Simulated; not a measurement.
Question: A nucleus of charge 100.8 with 100 electrons, 100 electrons, occupied as [Rn] 5f13 7s1. Method: Dirac Kohn-Sham, LDA (Slater exchange, Perdew-Wang correlation), spin-unpolarised, spherical densities, point nucleus; open shells fill j = l - 1/2 first; computed with a radial shooting solver on a logarithmic mesh with Libxc functionals. Some entries of the table are withheld. Estimate them.

| orbital | occ. | eigenvalue (eV) | <1/r> (bohr^-1) | <r^2> (bohr^2) |
|---|---|---|---|---|
| 1s1/2 | 2 | -145399.7 | 147.4 | 0.0001991 |
| 2s1/2 | 2 | -28148.45 | 38.05 | 0.002889 |
| 2p1/2 | 2 | -27207.98 | 37.85 | 0.001948 |
| 2p3/2 | 4 | -21108.21 | 25.35 | 0.003104 |
| 3s1/2 | 2 | -7304.905 | 13.64 | 0.01881 |
| 3p1/2 | 2 | -6880.065 | 13.50 | 0.01674 |
| 3p3/2 | 4 | -5441.021 | 10.17 | 0.02277 |
| 3d3/2 | 4 | -4798.215 | 10.08 | 0.01688 |
| 3d5/2 | 6 | -4523.898 | 9.485 | 0.01845 |
| 4s1/2 | 2 | -1956.010 | 5.842 | 0.08571 |
| 4p1/2 | 2 | -1760.286 | 5.718 | 0.08455 |
| 4p3/2 | 4 | -1367.963 | 4.575 | 0.1102 |
| 4d3/2 | 4 | -1066.294 | 4.406 | 0.1070 |
| 4d5/2 | 6 | -997.1267 | 4.194 | 0.1148 |
| 4f5/2 | 6 | -599.1530 | 3.960 | 0.1033 |
| 4f7/2 | 8 | -579.8425 | 3.881 | 0.1068 |
| 5s1/2 | 2 | -453.4077 | 2.659 | 0.3481 |
| 5p1/2 | 2 | -372.4274 | 2.541 | 0.3707 |
| 5p3/2 | 4 | -269.4848 | 2.099 | 0.4848 |
| 5d3/2 | 4 | -153.0008 | (1) | 0.5844 |
| 5d5/2 | 6 | -137.8833 | (2) | 0.6316 |
| 6s1/2 | 2 | -65.9884 | 1.094 | 1.713 |
| 6p1/2 | 2 | -42.0963 | 0.9650 | (3) |
| 6p3/2 | 4 | -26.7879 | 0.7663 | (4) |
| 5f5/2 | 6 | -10.8365 | 1.252 | 1.471 |
| 5f7/2 | 7 | -8.7517 | 1.204 | 1.637 |
| 7s1/2 | 1 | -8.5148 | 0.3553 | 13.93 |

Answer: 
(1) 5d3/2 <1/r> (bohr^-1): 1.880
(2) 5d5/2 <1/r> (bohr^-1): 1.793
(3) 6p1/2 <r^2> (bohr^2): 2.161
(4) 6p3/2 <r^2> (bohr^2): 3.220

The run behind this took 0.31 s on one thread (processor not recorded).
